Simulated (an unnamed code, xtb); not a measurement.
Molecule: SnH$_{2}$, charge 0, multiplicity 3. This is an excited triplet: at this geometry the singlet lies 0.70 eV lower at CCSD(T)/CBS(def2-TZVPPD,def2-QZVPPD). SMILES: [SnH2]

Atoms: Sn1, H2, H3. Bonds: Sn1-H2, Sn1-H3.

Optimised bond lengths (Å) and angles (degrees) at several levels: GFN2-xTB with xtb; SVWN5/def2-TZVP with the unnamed code; PBE/def2-TZVP with the unnamed code; r2SCAN/def2-TZVP with the unnamed code; PBE0/def2-TZVP with the unnamed code.

| coordinate | GFN2-xTB | SVWN5/def2-TZVP | PBE/def2-TZVP | r2SCAN/def2-TZVP | PBE0/def2-TZVP |
|---|---|---|---|---|---|
| Sn1-H2 | 1.867 | 1.723 | 1.735 | ___ | 1.715 |
| H2-Sn1-H3 | 113.9 | 120.3 | 119.6 | ___ | 119.6 |

Task: Fill in the missing entries.

Result: 
- Sn1-H2, r2SCAN/def2-TZVP: 1.714
- H2-Sn1-H3, r2SCAN/def2-TZVP: 119.4
